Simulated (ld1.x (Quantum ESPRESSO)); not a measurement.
# Logarithmic derivatives: titanium (Ti), RRKJ

```json
{
  "Element": "titanium",
  "Generator": "ld1.x (Quantum ESPRESSO) 7.5",
  "Type": "norm-conserving RRKJ (Kleinman–Bylander form)",
  "Functional": "PBE",
  "Relativity": "scalar-relativistic",
  "Frozen core": "[Ne]",
  "Valence charge": "12",
  "Reference configuration": "3s2 3p6 3d3 4s1 4p0",
  "Partial waves": "3p (bound): rc 1.30 bohr; 3d (bound): rc 2.40 bohr; 3s (bound): rc 1.65 bohr",
  "Local potential": "the s channel",
  "Core correction": "Bessel-smoothed model core, default radius (core density twice the valence density)",
  "rho0": "0.001"
}
```

Occupied shells without a wave of their own: 4s. They enter only through the test configuration that unscreens the potential, and ld1.x also counts them in the model core charge.

The phase is arctan(r·u′/u) with u = r·R(r), unwrapped; energies in Ry, scanned from -6 to 5 Ry. A pole is an energy at which the radial function vanishes at the test radius. The pseudo phase is shifted by a multiple of π to meet the all-electron one at the reference energy, and phase errors are pseudo minus all-electron; the curves can meet again beyond the range given. Levels narrower than the energy grid can be missing from the lists of poles.

```json
{"channel": "s", "radius (bohr)": "2.59", "reference energy (Ry)": "-4.36", "poles, all-electron": "-4.33, 2.65", "poles, pseudo": "-4.33, 1.89", "unbroken range about the reference energy with phases within 0.05 rad": "below -0.9", "phase error 1 Ry above the reference energy (rad)": "-0.001"}
{"channel": "p", "radius (bohr)": "2.59", "reference energy (Ry)": "-2.62", "poles, all-electron": "-2.55, 3.58", "poles, pseudo": "-2.55, 3.18", "unbroken range about the reference energy with phases within 0.05 rad": "below 0.1", "phase error 1 Ry above the reference energy (rad)": "-0.002"}
{"channel": "d", "radius (bohr)": "2.59", "reference energy (Ry)": "-0.14", "poles, all-electron": "0.21, 4.95", "poles, pseudo": "0.22", "unbroken range about the reference energy with phases within 0.05 rad": "below 1.1", "phase error 1 Ry above the reference energy (rad)": "+0.029"}
```

The potential misses its own reference levels by up to 0.5 eV. ld1.x takes every shell without a wave as core, so the model core holds the 4s electrons as well and exchange and correlation see them twice. This cancels in the reference configuration, but the file is broken for other ones, and its errors say nothing about a proper core correction.

Phases in the p channel:

```json
{"E (Ry)": "-6.00", "all-electron": "1.404", "pseudo": "1.404"}
{"E (Ry)": "-5.48", "all-electron": "1.395", "pseudo": "1.395"}
{"E (Ry)": "-4.96", "all-electron": "1.384", "pseudo": "1.384"}
{"E (Ry)": "-4.44", "all-electron": "1.370", "pseudo": "1.369"}
{"E (Ry)": "-3.92", "all-electron": "1.350", "pseudo": "1.350"}
{"E (Ry)": "-3.40", "all-electron": "1.316", "pseudo": "1.316"}
{"E (Ry)": "-2.88", "all-electron": "1.179", "pseudo": "1.178"}
{"E (Ry)": "-2.36", "all-electron": "-1.721", "pseudo": "-1.722"}
{"E (Ry)": "-1.84", "all-electron": "-1.814", "pseudo": "-1.816"}
{"E (Ry)": "-1.32", "all-electron": "-1.874", "pseudo": "-1.878"}
{"E (Ry)": "-0.80", "all-electron": "-1.952", "pseudo": "-1.960"}
{"E (Ry)": "-0.28", "all-electron": "-2.086", "pseudo": "-2.108"}
{"E (Ry)": "0.24", "all-electron": "-2.387", "pseudo": "-2.466"}
{"E (Ry)": "0.76", "all-electron": "-3.201", "pseudo": "-3.431"}
{"E (Ry)": "1.28", "all-electron": "-4.079", "pseudo": "-4.207"}
{"E (Ry)": "1.80", "all-electron": "-4.412", "pseudo": "-4.478"}
{"E (Ry)": "2.32", "all-electron": "-4.556", "pseudo": "-4.602"}
{"E (Ry)": "2.84", "all-electron": "-4.638", "pseudo": "-4.676"}
{"E (Ry)": "3.36", "all-electron": "-4.693", "pseudo": "-4.730"}
{"E (Ry)": "3.88", "all-electron": "-4.737", "pseudo": "-4.777"}
{"E (Ry)": "4.40", "all-electron": "-4.777", "pseudo": "-4.825"}
{"E (Ry)": "4.92", "all-electron": "-4.818", "pseudo": "-4.882"}
```

Cost: the calculation behind this took 3.3 s (wall time) on one thread (processor not recorded).
